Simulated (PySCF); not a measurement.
A PySCF script (with the pyscf-properties extension) for the NMR shieldings of `F[C@H]1[C@H](C(F)F)[C@@H](F)CC1`, C6H8F4, on a PBE0-D3(BJ)/def2-SVP geometry:

```python
import basis_set_exchange as bse
import numpy as np
from pyscf import gto, dft
from pyscf.prop import nmr

atoms = """
F     2.954848   -0.011089   -0.101410
C     1.882978   -0.572825    0.494827
F     1.688208    0.080128    1.672027
C     0.659391   -0.429434   -0.371788
C    -0.586998   -1.084926    0.247171
F    -0.825000   -2.322254   -0.299114
C    -1.716953   -0.100181   -0.007484
C    -1.016527    1.245795    0.126458
C     0.283244    1.037694   -0.634076
F     0.047666    1.197223   -1.985802
H     2.121088   -1.626044    0.725958
H     0.863332   -0.911198   -1.339392
H    -0.443324   -1.229088    1.332811
H    -2.571617   -0.239613    0.668662
H    -2.066148   -0.243993   -1.042306
H    -0.776241    1.454665    1.181871
H    -1.584479    2.098766   -0.269945
H     1.080442    1.742519   -0.353700
"""
names = dict.fromkeys(["F", "C", "H"], "pcSseg-1")
basis = {el: gto.basis.parse(bse.get_basis(n, elements=[el], fmt="nwchem")) for el, n in names.items()}
mol = gto.M(atom=atoms, basis=basis, charge=0, verbose=0)
mf = dft.RKS(mol, xc="CAM-B3LYP")
mf.grids.level = 2
mf.grids.alignment = dft.numint.BLKSIZE   # the property module wants whole blocks of grid points
mf.conv_tol = 1e-9
mf.kernel()

calc = nmr.RKS(mf)   # GIAO
C = mf.mo_coeff
Co = C[:, mf.mo_occ > 0]
resp = mf.gen_response(singlet=True, hermi=2)
def vind(x):   # induced exchange potential for any number of trial vectors
    d = np.einsum("pi,xij,qj->xpq", C, 2 * x.reshape(-1, C.shape[1], Co.shape[1]), Co, optimize=True)
    return np.einsum("xpq,pi,qj->xij", resp(d - d.transpose(0, 2, 1)), C, Co, optimize=True).ravel()
mo1, _ = nmr.rhf.solve_mo1(calc, with_cphf=vind)
sigma = calc.kernel(mo1)
for i, s in enumerate(sigma):   # ppm
    print("%2d %-2s %9.2f" % (i, mol.atom_pure_symbol(i), np.trace(s) / 3))
```

**Question.** Give the expected output.

**Answer.** 
```
 0 F     310.02
 1 C      62.10
 2 F     324.18
 3 C     120.72
 4 C      86.24
 5 F     386.50
 6 C     149.32
 7 C     148.57
 8 C      88.54
 9 F     369.32
10 H      25.26
11 H      28.88
12 H      26.60
13 H      29.29
14 H      29.09
15 H      30.00
16 H      29.29
17 H      26.26
```

These numbers come from an equivalent density-fitted implementation of the same equations, which agrees with the script to about 0.01 ppm for H and up to a few tenths of a ppm for heavy atoms, so last digits may differ.

**Question.** Turn these shieldings into chemical shifts. δ = σ(ref) − σ, references computed at the same level: 19F (σref 189.10) vs CFCl3; 13C (σref 182.45), 1H (σref 31.33) vs TMS.

**Answer.** Averaging equivalent atoms: F 0/2: -128.0; F 5/9: -188.8; C 1: 120.4; C 4/8: 95.1; C 3: 61.7; C 6/7: 33.5; H 10: 6.07; H 12/17: 4.90; H 11: 2.45; H 14/16: 2.14; H 13/15: 1.69 ppm. Unscaled 19F shifts against computed CFCl3 carry errors that often reach 10 to 50 ppm.

Size and cost of the density-fitted run: 210 basis functions, 33 s wall time on 1 thread of an Intel Xeon 6975P-C, shared host; peak memory 1.1 GiB.
